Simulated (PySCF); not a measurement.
Molecule: `InChI=1S/C3H7AsSi/c1-2-3-5-4/h4-5H2,1H3`.

Cartesian coordinates in Å; atom numbers follow the order of the lines, from 1:
```xyz
12

C     2.772    0.670    0.423
C     1.432    0.136    0.322
C     0.317   -0.317    0.241
Si   -1.403   -0.978    0.107
As   -2.568    0.254   -1.497
H     2.959    1.371   -0.391
H     2.894    1.191    1.373
H     3.501   -0.138    0.368
H    -1.303   -2.392   -0.303
H    -1.978   -0.933    1.463
H    -3.888   -0.287   -1.019
H    -2.734    1.423   -0.570
```

Frames of a GFN2-xTB Langevin trajectory at 400 K; GIAO PBE0/pcSseg-1 shieldings in PySCF 2.14.0 with density-fitted response routines, gas phase, non-relativistic; equivalent atoms averaged within each frame.

Scale: $^{13}$C (σ = 186.93 ppm) and $^{29}$Si (σ = 349.16 ppm) and $^{1}$H (σ = 31.72 ppm) vs TMS; $^{75}$As (σ = 1988.70 ppm) against AsH3 (reference shieldings calculated alike). The references are static minima.

Question: How do the shifts (ppm) fluctuate along the trajectory?

Answer: 
| time (fs) | C2 | C3 | C1 | Si4 | As5 | H9/H10 | H6/H7/H8 | H11/H12 |
| --- | --- | --- | --- | --- | --- | --- | --- | --- |
| optimised geometry | 115.9 | 81.1 | 6.3 | -75.7 | -6 | 4.88 | 2.09 | 1.83 |
| 250 | 126.9 | 92.9 | 12.4 | -68.1 | 2 | 5.42 | 2.05 | 1.03 |
| 425 | 123.2 | 83.5 | 6.8 | -67.0 | -55 | 5.42 | 1.91 | 1.13 |
| 625 | 120.4 | 84.8 | 6.3 | -79.3 | 123 | 5.70 | 2.12 | 3.20 |
| 800 | 122.9 | 86.2 | 7.5 | -81.8 | 145 | 5.53 | 2.28 | 2.68 |
| 1000 | 111.4 | 82.9 | 6.6 | -72.0 | 44 | 4.95 | 2.58 | 2.74 |
| mean of frames | 121.0 | 86.0 | 7.9 | -73.7 | 52 | 5.40 | 2.19 | 2.16 |
| standard deviation | 5.8 | 4.0 | 2.6 | 6.6 | 83 | 0.28 | 0.25 | 1.00 |

5 frames give an uncertainty of the mean of about the standard deviation over 2.2 at best, since frames this close in time may not be independent; classical motion lacks zero-point vibration, and the reference would need the same averaging.

Time and hardware: 6 timed runs behind this (PBE0/pcSseg-1 NMR shielding; inputs of 12 atoms) took 32 to 55 s of wall time each (median 34 s), on one thread of AMD EPYC or Intel Xeon Platinum 8259CL. The hosts were shared with other jobs.
